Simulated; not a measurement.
The osmium ion Os3+, configuration [Kr] 4d10 4f14 5s1 5p6 5d6 (not the ground configuration). Method: Dirac Kohn-Sham, PBE, spin-unpolarised, spherical densities, finite nucleus; open shells are shared between the two j in proportion to 2j + 1; Fermi nuclear charge, rms radius 5.4126 fm; computed with a radial shooting solver on a logarithmic mesh with Libxc functionals.

Normalised radial functions P(r) = r R(r) (large component), r in bohr:

r,5s1/2,6p1/2
0.003005,0.1503,0.0095
0.004703,0.1850,0.0165
0.007421,0.2025,0.0290
0.01161,0.1721,0.0494
0.01832,0.0546,0.0783
0.02868,-0.1468,0.1039
0.04525,-0.3111,0.0920
0.0714,-0.1588,-0.0032
0.1117,0.3138,-0.1336
0.1763,0.3403,-0.0886
0.276,-0.4544,0.1665
0.4354,-0.4083,0.1282
0.6815,0.8422,-0.2777
1.075,1.0975,-0.2328
1.696,0.3759,0.3983
2.655,0.0370,0.6963
4.189,0.0006,0.3479
6.557,0.0000,0.0464

5s1/2: eigenvalue -124.95 eV, 4 radial nodes at r = 0.0210, 0.0841, 0.218, 0.510 bohr, <r> = 0.999 bohr, 90 % of the charge inside 1.43 bohr. 6p1/2 (empty): eigenvalue -23.683 eV, 4 radial nodes at r = 0.0706, 0.208, 0.506, 1.30 bohr, <r> = 2.81 bohr, 90 % of the charge inside 4.02 bohr.

The run behind this took 0.24 s (wall time) on one thread of Arm Neoverse N1. The host was shared with other jobs, which can slow a run.
